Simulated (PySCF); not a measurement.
PySCF 2.14 output of an unrestricted PBE0 calculation on a single atom or ion in x2c-QZVPPall (16s10p9d6f1g, 142 functions), with the spin-free X2C one-electron Hamiltonian (Gaussian nucleus):

```
SCF conv_tol = 1e-09
number electrons alpha = 43  beta = 41
    C. Adamo and V. Barone.,  J. Chem. Phys. 110, 6158 (1999)
    M. Ernzerhof and G. E. Scuseria.,  J. Chem. Phys. 110, 5029 (1999)
cycle= 1 E= -22197.8828042081  delta_E= -0.0326  |g|= 0.0908  |ddm|= 0.637
cycle= 2 E= -22197.8830738093  delta_E= -0.00027  |g|= 0.0712  |ddm|= 0.168
cycle= 3 E= -22197.8832202009  delta_E= -0.000146  |g|= 0.00554  |ddm|= 0.0586
cycle= 4 E= -22197.883224399  delta_E= -4.2e-06  |g|= 0.00276  |ddm|= 0.0109
cycle= 5 E= -22197.8832256944  delta_E= -1.3e-06  |g|= 0.000335  |ddm|= 0.0038
cycle= 6 E= -22197.8832257458  delta_E= -5.15e-08  |g|= 2.95e-05  |ddm|= 0.000729
cycle= 7 E= -22197.8832257468  delta_E= -9.9e-10  |g|= 2.78e-06  |ddm|= 0.000112
converged SCF energy = -22197.8832257468  <S^2> = 2.0041486  2S+1 = 3.0027645
```

The run itself started from symmetry-adapted Hartree-Fock orbitals and held the occupation by maximum overlap, on a logarithmic radial grid, so the iterations belong to that start.

Task: Which element, charge and spin multiplicity is this?

Result: Po (polonium, neutral), multiplicity 3; the state was [Xe] 4f14 5d10 6s2 6p4, high-spin 3P determinant.

Spin-orbit coupling is strong in this species (close to jj coupling), so the high-spin LS determinant is a model state, not a physical level.
